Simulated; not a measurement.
Values are calculated unless marked as measured or tabulated.
Valence configurations of the radon ion Rn+. Code: a radial shooting solver on a logarithmic mesh with Libxc functionals. Model: scalar-relativistic Kohn-Sham, PBEsol, spin-polarised, spherical densities, finite nucleus; open shells are filled with parallel spins first (spin-orbit coupling, left out, can overturn this in heavy ions); Fermi nuclear charge, rms radius 5.6915 fm. Energies are relative to [Hg] 6p5; eigenvalues in eV for spin up.

| valence | E (eV) | moment (Bohr magnetons) | e(4f) | e(5d) | e(6p) | e(6s) |
|---|---|---|---|---|---|---|
| [Hg] 6p5 | 0.000 | 1 | -226.19 | -55.681 | -16.286 | -31.088 |
| [Xe] 4f14 5d10 6s1 6p6 | 14.946 | 1 | -227.98 | -57.358 | -16.960 | -32.170 |
| [Xe] 4f14 5d9.5 6s2 6p5.5 | 20.328 | 1 | -229.76 | -58.347 | -16.803 | -32.107 |
| [Xe] 4f14 5d9.5 6s1.5 6p6 | 27.971 | 1 | -230.64 | -59.172 | -17.134 | -32.638 |
| [Xe] 4f14 5d9 6s2 6p6 | 41.422 | 1 | -233.33 | -60.997 | -17.309 | -33.106 |
| [Xe] 4f13.5 5d10 6s2 6p5.5 | 107.73 | 1 | -237.78 | -59.304 | -16.842 | -32.208 |
| [Xe] 4f13.5 5d10 6s1.5 6p6 | 115.44 | 1 | -238.67 | -60.132 | -17.173 | -32.739 |
| [Xe] 4f13 5d10 6s2 6p6 | 220.50 | 1 | -249.51 | -62.965 | -17.389 | -33.313 |

NIST lists [Hg] 6p5 as the ground configuration; this level of theory agrees among the configurations tried. The energies are those of spherical high-spin densities, not of single terms.

Timing: 8 timed runs behind this took 0.21 to 0.26 s of wall time each (median 0.22 s), on one thread (processor not recorded).
